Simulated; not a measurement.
All-electron atom: Ne I in [Ne].

All-electron calculation, scalar-relativistic Kohn-Sham, PBE, spin-polarised, spherical densities, finite nucleus; Fermi nuclear charge, rms radius 3.0055 fm. Program: a radial shooting solver on a logarithmic mesh with Libxc functionals.

Energy parts (eV):
| part | energy |
|---|---|
| total | -3510.634 |
| kinetic | 3509.741 |
| electron-nucleus | -8476.530 |
| Hartree | 1793.326 |
| exchange-correlation | -337.171 |

Orbitals (lengths in bohr, moments of r in powers of bohr; <r^-3> diverges for s and p1/2):
| orbital | occ. | eigenvalue (eV) | <r^2> | <1/r> | <r^-3> |
|---|---|---|---|---|---|
| 1s | 2 | -830.8043 | 0.03366 | 9.628 | - |
| 2s | 2 | -36.4051 | 0.9830 | 1.637 | - |
| 2p | 6 | -13.3341 | 1.299 | 1.437 | 11.28 |

The highest occupied level is 2p at -13.334 eV. For comparison, the ionisation energy in NIST's Atomic Spectra Database is 21.565 eV (measured). In exact Kohn-Sham theory the highest level is minus the ionisation energy, but local and semilocal functionals leave it too shallow, through self-interaction and a potential that decays too fast; potentials with the right tail come closer.

Timing: the run behind this took 0.09 s (wall time) on one thread (processor not recorded).
